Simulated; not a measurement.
Kinetic energies: the exact non-interacting value of the Kohn-Sham orbitals and orbital-free approximations, in hartree. Species: Xe [Xe]; Au [Xe] 4f14 5d10 6s1; Pu15+ [Xe] 4f14 5d10 6s1; Zn+ [Ar] 3d10 4s1. Method: non-relativistic Kohn-Sham, exchange-only PBE, spin-polarised, spherical densities, point nucleus; computed with a radial shooting solver on a logarithmic mesh with Libxc functionals. Every spin shell is full or empty, so the densities are truly spherical. Functionals are evaluated on that one density, not self-consistently.

functional           Xe       Au    Pu15+      Zn+
exact           7231.32  17864.3  26947.4  1777.46
Thomas-Fermi     6856.2    17034    25769   1664.4
von Weizsacker   2930.0   6351.8   9064.7   877.45
TF + vW          9786.2    23386    34834   2541.9
TF + vW/9        7181.7    17740    26777   1761.9
Perdew 92        7182.4    17741    26779   1762.1
Thakkar          7187.2    17724    26732   1767.6
Pearson          7165.7    17712    26739   1754.4
LKT              8577.1    20718    31007   2192.5
PG1              8286.9    20089    30109   2106.1

Run times: 4 timed runs behind this needed 0.26 to 0.42 s of wall time each, on one thread (processor not recorded).
